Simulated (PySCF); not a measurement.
CH6BFO, neutral, multiplicity 1. Atoms are numbered in the order given.

```xyz
10

B     -1.1512    -0.0179    -0.1066
H     -1.3997    -0.4393     1.0160
H     -1.7642    -0.4975    -1.0465
F     -0.8844     1.3231    -0.1690
C      1.4068    -0.4321     0.5776
O      0.3994    -0.7006    -0.4097
H      1.1355    -0.8807     1.5459
H      1.4431     0.6584     0.6777
H      2.3772    -0.8100     0.2256
H      0.2881    -1.6523    -0.5525
```

Geometry: B3LYP-D3(BJ)/def2-SVP.

Computed with HF/pcSseg-1 in PySCF.

GIAO shieldings, no solvent; atoms listed in one row are averaged. δ = σ(ref) − σ: ¹¹B against BF3 (σ = 102.7 ppm); ¹H against TMS (σ = 31.99 ppm); ¹⁹F against CFCl3 (σ = 238.5 ppm); ¹³C against TMS (σ = 192.6 ppm); ¹⁷O against H2O (σ = 333.0 ppm), references at their B3LYP-D3(BJ)/def2-TZVP geometries, non-relativistic.

Computed chemical shifts:
| nucleus | atoms | count | δ (ppm) |
|---|---|---|---|
| ¹¹B | B1 | 1 | -0.2 |
| ¹H | H7, H8, H9 | 3 | 4.04 |
| ¹H | H3 | 1 | 3.59 |
| ¹H | H2 | 1 | 3.48 |
| ¹H | H10 | 1 | 2.09 |
| ¹⁹F | F4 | 1 | -155.3 |
| ¹³C | C5 | 1 | 52.9 |
| ¹⁷O | O6 | 1 | 25.7 |
